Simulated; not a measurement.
Ionisation ladder of zirconium, from Zr to Zr21+. Each ion is in the ground configuration listed by NIST, and IE = E(next ion) - E(this ion). Calculated with a radial shooting solver on a logarithmic mesh with Libxc functionals: Dirac Kohn-Sham, PBE, spin-unpolarised, spherical densities, point nucleus; open shells are shared between the two j in proportion to 2j + 1.

species      configuration  IE, Delta-SCF (eV)  -e(HOMO) (eV)   HOMO  <r> HOMO (bohr)  IE, NIST (eV)       kind  error (eV)
Zr            [Kr] 4d2 5s2               7.138          3.548  4d5/2             2.31          6.634       exp.      +0.503
Zr+           [Kr] 4d2 5s1              12.940          9.926  4d5/2             2.14         13.130       exp.      -0.190
Zr2+              [Kr] 4d2              22.623         17.236  4d5/2             2.02         23.170  semi-emp.      -0.547
Zr3+              [Kr] 4d1              34.213         28.123  4d5/2             1.84         34.418       exp.      -0.206
Zr4+                  [Kr]              80.977         72.167  4p3/2             1.32          80.35  semi-emp.      +0.629
Zr5+     [Ar] 3d10 4s2 4p5              97.762         88.575  4p3/2             1.29          96.38  semi-emp.      +1.382
Zr6+     [Ar] 3d10 4s2 4p4              115.17         105.64  4p3/2             1.25            112     theory        +3.2
Zr7+     [Ar] 3d10 4s2 4p3              133.13         123.28  4p3/2             1.22          133.7  semi-emp.        -0.6
Zr8+     [Ar] 3d10 4s2 4p2              151.58         141.45  4p3/2             1.20            153     theory        -1.4
Zr9+     [Ar] 3d10 4s2 4p1              170.45         160.07  4p3/2             1.17         172.02  semi-emp.        -1.6
Zr10+        [Ar] 3d10 4s2              216.77         206.47  4s1/2             1.07          214.9  semi-emp.        +1.9
Zr11+        [Ar] 3d10 4s1              237.72         227.15  4s1/2             1.06         236.25       exp.        +1.5
Zr12+            [Ar] 3d10              428.00         403.44  3d5/2            0.442            426     theory        +2.0
Zr13+             [Ar] 3d9              476.20         450.72  3d5/2            0.432            470     theory        +6.2
Zr14+             [Ar] 3d8              526.10         499.72  3d5/2            0.423            520     theory        +6.1
Zr15+             [Ar] 3d7              577.67         550.42  3d5/2            0.414            573     theory        +4.7
Zr16+             [Ar] 3d6              630.88         602.76  3d5/2            0.406            622     theory        +8.9
Zr17+             [Ar] 3d5              685.69         656.72  3d5/2            0.398            690     theory        -4.3
Zr18+             [Ar] 3d4              742.08         712.27  3d5/2            0.390            745     theory        -2.9
Zr19+             [Ar] 3d3              800.00         769.37  3d5/2            0.383            803     theory        -3.0
Zr20+             [Ar] 3d2              859.43         827.99  3d5/2            0.377            863     theory        -3.6
Zr21+             [Ar] 3d1              920.31         888.09  3d5/2            0.370            922     theory        -1.7

Reference values: NIST Atomic Spectra Database (exp. = measured, semi-emp. = semi-empirical, theory = theoretical value adopted there). Errors are taken from the NIST values before rounding. The ionisation energy per charge of the ion left behind rises most, in proportion, at Zr4+ ([Kr]), from 8.553 to 16.195 eV. Against the entries that are not theoretical the mean signed error is +0.6 % and the largest +7.6 %. Spin polarisation and multiplet splitting are left out, so open shells lie too high by an amount that depends on their filling. Sharing an open shell by 2j + 1 raises it above the true ground level by a part of the spin-orbit splitting, which enters the differences from NIST.

Beside tabulated values, note that spin-unpolarised runs miss the spin-polarisation part of the exchange energy of open shells.

Time and hardware: 23 timed runs behind this took 0.06 to 0.14 s of wall time each (median 0.08 s), on one thread (processor not recorded).
